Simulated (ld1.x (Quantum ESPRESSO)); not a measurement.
**vanadium: TM pseudisation with PBE, scalar-relativistic reference atom.**

ld1.x (Quantum ESPRESSO) 7.5 was run on this input:

```
&input
   title='V', zed=23., rel=1, dft='PBE', iswitch=3,
   config='[Ar] 3d3 4s0 4p0',
   nld=3, rlderiv=2.70, eminld=-4.0, emaxld=5.0, deld=0.02
 /
 &inputp
   pseudotype=2, tm=.true., lloc=0,
   nlcc=.false.,
   file_pseudopw='V.UPF', file_wfcaegen='ae.wfc', file_wfcncgen='nc.wfc', file_beta='beta', file_chi='chi'
 /
3
4P  2  1   0.00   0.00  2.50  2.50  0.0
3D  3  2   3.00   0.00  1.35  1.35  0.0
4S  1  0   0.00   0.00  2.00  2.00  0.0
 &test
   configts(1)='3d3 4s0 4p0'
 /
```

Command:

```bash
ld1.x < V.in > V.out
```

Resulting log (shortened: banner, matrices, multipoles, cross overlaps and the repeated all-electron block are left out):

```
[... start of the log left out ...]
     Ekin =    1914.021255 Ry,     957.010628 Ha,   26041.585827 eV
     Encl =   -4488.353193 Ry,   -2244.176597 Ha,  -61067.156174 eV
     Eh   =     767.480550 Ry,     383.740275 Ha,   10442.104838 eV
     Exc  =     -89.542206 Ry,     -44.771103 Ha,   -1218.283779 eV

     normalization and overlap integrals

     s(1S/1S) =  1.000000  <r> =   0.0664  <r2> =    0.0059  r(max) =   0.0435
     s(2S/2S) =  1.000000  <r> =   0.3082  <r2> =    0.1123  r(max) =   0.2565
     s(2P/2P) =  1.000000  <r> =   0.2740  <r2> =    0.0925  r(max) =   0.2074
     s(3S/3S) =  1.000000  <r> =   0.9487  <r2> =    1.0381  r(max) =   0.8204
     s(3P/3P) =  1.000000  <r> =   1.0152  <r2> =    1.2131  r(max) =   0.8411
     s(3D/3D) =  1.000000  <r> =   1.3211  <r2> =    2.2395  r(max) =   0.8843
     s(4S/4S) =  1.000000  <r> =   2.8030  <r2> =    8.8790  r(max) =   2.4645
     s(4P/4P) =  1.000000  <r> =   3.3061  <r2> =   12.3891  r(max) =   2.8994

     ------------------------ End of All-electron run ------------------------

     --------------------- Generating NC pseudopotential ---------------------

      Generating local pot.: lloc=0, matching radius rcloc =   2.0000

      Wfc   4P  rcut= 2.496  Using Troullier-Martins method

      Wfc   3D  rcut= 1.336  Using Troullier-Martins method

     ------------------- End of pseudopotential generation -------------------

     Computing logarithmic derivative in   2.70682

 %%%%%%%%%%%%%%%%%%%%%%%%%%%%%%%%%%%%%%%%%%%%%%%%%%%%%%%%%%%%%%%%%%%%%%%%%%%%%%
     Error in routine run_pseudo (1):
     Errors in PS-KS equation
 %%%%%%%%%%%%%%%%%%%%%%%%%%%%%%%%%%%%%%%%%%%%%%%%%%%%%%%%%%%%%%%%%%%%%%%%%%%%%%

     stopping ...
```

The run stopped because the pseudo-atom solver did not find the valence states with the expected number of nodes, which is the usual sign of a ghost state.

The run took about 0.33 s on one core of a shared server CPU.
